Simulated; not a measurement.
PBE exchange is replaced step by step with exact exchange (0 % is PBE, 25 % PBE0; no dispersion term), basis def2-TZVP. System: the cluster Li₁₂. Charge 0, multiplicity 1. Geometry: PBE0/def2-SVP.

Geometry of the singlet:

```
atom   x (Å)   y (Å)   z (Å)
 Li1  -0.487  -2.338  -0.526
 Li2  -1.314   2.578  -2.050
 Li3  -2.227  -0.472  -2.818
 Li4  -0.023   1.929   1.530
 Li5   1.795  -0.634   0.566
 Li6  -0.447  -0.902   2.096
 Li7  -2.827   0.555   0.188
 Li8   1.670   2.144  -0.961
 Li9   0.831  -0.274  -2.873
Li10   2.051   0.123   3.404
Li11  -0.478   0.413  -0.769
Li12   1.456  -3.121   2.212
```

The restricted singlet is unstable towards broken spin symmetry in Hartree–Fock (as tested in another run); at PBE/def2-TZVP, PBE with 5 % exact exchange/def2-TZVP, PBE with 10 % exact exchange/def2-TZVP, PBE with 15 % exact exchange/def2-TZVP and others this wasn't settled. The structure comes from a short search, and lower isomers may exist.

```json
{"exact exchange (%)": "0", "HOMO (eV)": "-2.62", "LUMO (eV)": "-2.19", "gap (eV)": "0.44"}
{"exact exchange (%)": "5", "HOMO (eV)": "-2.70", "LUMO (eV)": "-2.09", "gap (eV)": "0.61"}
{"exact exchange (%)": "10", "HOMO (eV)": "-2.78", "LUMO (eV)": "-2.00", "gap (eV)": "0.78"}
{"exact exchange (%)": "15", "HOMO (eV)": "-2.86", "LUMO (eV)": "-1.90", "gap (eV)": "0.95"}
{"exact exchange (%)": "25", "HOMO (eV)": "-3.02", "LUMO (eV)": "-1.72", "gap (eV)": "1.30"}
{"exact exchange (%)": "35", "HOMO (eV)": "-3.18", "LUMO (eV)": "-1.53", "gap (eV)": "1.65"}
{"exact exchange (%)": "50", "HOMO (eV)": "-3.43", "LUMO (eV)": "-1.25", "gap (eV)": "2.18"}
```

Run times: 7 timed runs behind this (inputs of 12 atoms) needed 2.1 to 2.8 s of wall time each (median 2.3 s), on 4 threads of Arm Neoverse V2. Of these: PBE0/def2-TZVP single point, 2.3 s; PBE/def2-TZVP single point, 2.4 s. Launch command: `dft run in.yaml --threads 4 --pin off --events-out ev --progress --plain --max-ram 3916MiB`. The times give a sense of scale, and aren't a controlled comparison. The hosts were shared, and the program was a development build.
